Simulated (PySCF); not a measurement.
Cl2Fe (SMILES [Cl][Fe][Cl]), quintet (typed; the unrestricted solution is spin-contaminated), geometry from GFN2-xTB (such geometries of metal compounds can be far from the true shape), atoms displaced at random by about 0.08 Å a coordinate.

The PySCF input:
```python
from pyscf import gto, scf, dft

mol = gto.M(
    atom='''
Fe    0.40945032   -0.18475081    0.17226212
Cl    1.00564799    0.40153371   -1.56448012
Cl   -1.59060999   -0.10616894    0.95637147
''',
    basis='sto-3g',
    spin=4,
    verbose=4,
)

mf = dft.UKS(mol)
mf.xc = 'pbe'
mf.kernel()
g = mf.nuc_grad_method()
grad = g.kernel()
```

What does this run give for the HOMO energy, total energy, number of basis functions, Mulliken (on the basis functions themselves) charges in atom order, <S^2>, nuclear repulsion energy?


| Property | Value |
|---|---|
| HOMO energy | -4.18 eV |
| total energy | -2159.8454 Eh |
| number of basis functions | 36 |
| Mulliken (on the basis functions themselves) charges in atom order | Fe1 0.51, Cl2 -0.26, Cl3 -0.25 |
| <S^2> | 6.249 |
| nuclear repulsion energy | 271.9989 Eh |

These values belong to the state on which the SCF converged, which isn't shown to be the lowest.
